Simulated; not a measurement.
Reactions of C₂H₂F₄O, SMILES `FCOC(F)(F)F`.

Computed with an electronic-structure code on PBE0-D4/def2-TZVP structures; ΔE is electronic, products minus reactants. CBS: MP2 limit from def2 TZ/QZ plus the TZ coupled-cluster correction, frozen cores. This one scheme is used for every species. For Br outer-core shells are correlated without core-valence functions, which leaves a few kJ/mol of doubt a bond. Scalar relativity is left out up to krypton. One conformer a species, not always the lowest.

Q: Order these by ΔE at CCSD(T)/CBS, lowest first. (Estimate.)
A. `FCOC(F)(F)F` + `[CH3][AlH][SH]` → `[CH3][AlH][S]CF` + `OC(F)(F)F`
B. `FCOC(F)(F)F` + HBr → `FC(F)(F)Br` + `OCF`
C. `FCOC(F)(F)F` + `CC` → `CCC(F)(F)F` + `OCF`

A: C (-29.9 kJ/mol), A (-5.7 kJ/mol), B (+42.8 kJ/mol).

Largest T1 diagnostic: 0.012, for `FCOC(F)(F)F`.

Wall-clock times of runs on species here: PBE0-D4/def2-TZVP vibrational analysis (8 runs), 3.5 s to 2.4 min each. They ran on 2 to 4 threads of various AMD EPYC and Arm Neoverse processors (where recorded), plus one NVIDIA H100 GPU for one of the runs. Some shared hosts and GPUs; development build.
